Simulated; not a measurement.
Consider the ligand exchange at the Al–S bond: `C[S][Al]([NH2])[F]` + HCl → `[NH2][Al]([F])[Cl]` + CH₃SH.

Computed with an electronic-structure code on PBE0-D4/def2-TZVP structures; ΔE is electronic, products minus reactants. CBS: MP2 limit from def2 TZ/QZ plus the TZ coupled-cluster correction, frozen cores. This one scheme is used for every species. Functionals use def2-TZVPP. B3LYP here is the variant with VWN-RPA as its local correlation; programs differ in this. Each species was taken in one conformer, which may not be the lowest.

| level | ΔE (kJ/mol) | difference from CCSD(T)/CBS |
| --- | --- | --- |
| r2SCAN-D4 | -58.9 | -0.5 |
| B3LYP-D4 | -58.8 | -0.4 |
| PBE | -55.2 | 3.2 |
| PBE0 | -58.3 | 0.1 |
| HF/def2-TZVPP | -74.1 | -15.7 |
| MP2/def2-TZVPP | -59.2 | -0.8 |
| SCS-MP2/def2-TZVPP | -61.5 | -3.1 |
| MP2/def2-QZVPP | -59.3 | -0.9 |
| SCS-MP2/def2-QZVPP | -61.7 | -3.3 |
| CCSD/CBS(def2) | -61.1 | -2.7 |
| CCSD(T)/CBS | -58.4 | 0 |

Largest T1 diagnostic among the species: 0.011.

In def2-TZVPP, CCSD(T) changes the Hartree–Fock value by +15.5 kJ/mol (the triples alone add +2.8 kJ/mol) and MP2 changes it by +14.9 kJ/mol. The D4 term adds +4.8 kJ/mol with B3LYP and +2.8 kJ/mol with PBE0; it sums over pairs of atoms, weighted by their polarisabilities, and B3LYP, whose exchange is more repulsive, gets the larger term.

CCSD(T)/CBS has its own doubt, a few kJ/mol and more with outer-core shells, so smaller differences from it don't rank the levels.

Wall-clock times of runs on species here (2 to 10 atoms): PBE0-D4/def2-TZVPP single point (4 runs), 0.2 to 2.9 s each; r2SCAN-D4/def2-TZVPP single point (4 runs), 0.6 to 4.6 s each; PBE0-D4/def2-TZVP relaxation (4 runs), 0.65 to 21 s each; CCSD(T)/def2-TZVPP single point (4 runs), 0.25 s to 2.1 min each. They ran on 2 to 4 threads of Arm Neoverse V2 or Intel Xeon 6975P-C (where recorded). Some hosts were shared with other jobs. The program was a development build.
